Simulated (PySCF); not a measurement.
Species: C₃H₅N₃Si.
Atom-mapped SMILES: `[SiH3:1][c:2]1[cH:3][n:4][n:5][cH:6][n:7]1` (hydrogens: H8, H9, H10 on Si1; H11 on C3; H12 on C6)

Jobs on this species (12 atoms, 58 electrons) with PySCF (density fitting). Hardware of each: one thread, Arm Neoverse N1 (aarch64), no GPU, shared host. Other jobs ran on the host; a repeat could differ by tens of per cent or more. Peak memory is the resident size of the whole Python process, interpreter and libraries included.

```tsv
level and settings	work	basis functions	SCF cycles	wall time	peak memory
PBE0-D3(BJ)/def2-SVP, grid level 1	geometry optimisation from a GFN2-xTB start shaken at random	127	?	?	?
delta-SCF UKS SCAN, def2-TZVP on the ionised atom, pcseg-1 elsewhere, spin-free X2C	ΔSCF core ionisation, 8 holes	146	165	85 s	0.50 GiB
delta-SCF UKS PBE0, pcX-2 on the ionised atom, pcseg-1 elsewhere, spin-free X2C	ΔSCF core ionisation, 8 holes	169	136	1.9 min	0.63 GiB
delta-SCF UKS PBE, pcX-2 on the ionised atom, pcseg-1 elsewhere, spin-free X2C	ΔSCF core ionisation, 8 holes	169	148	54 s	0.61 GiB
delta-SCF UKS SCAN, pcX-2 on the ionised atom, pcseg-1 elsewhere, non-relativistic	ΔSCF core ionisation, 8 holes	169	164	89 s	0.59 GiB
delta-SCF UKS SCAN, pcX-1 on the ionised atom, pcseg-1 elsewhere, spin-free X2C	ΔSCF core ionisation, 8 holes	149	161	74 s	0.46 GiB
delta-SCF UKS B3LYP, pcX-2 on the ionised atom, pcseg-1 elsewhere, spin-free X2C	ΔSCF core ionisation, 8 holes	169	138	1.9 min	0.65 GiB
delta-SCF UKS SCAN, pcX-2 on the ionised atom, pcseg-1 elsewhere, spin-free X2C	ΔSCF core ionisation, 8 holes	169	165	92 s	0.60 GiB
```

**Question.** Fill in the missing figures.

**Answer.** 
- PBE0-D3(BJ)/def2-SVP, grid level 1; geometry optimisation from a GFN2-xTB start shaken at random: 65 s, 0.54 GiB, 50 SCF cycles

**Question.** What do all jobs in the table cost together?

**Answer.** About 11 min; the longest takes about 17 % of that, and about 2.1 times as long as the shortest.
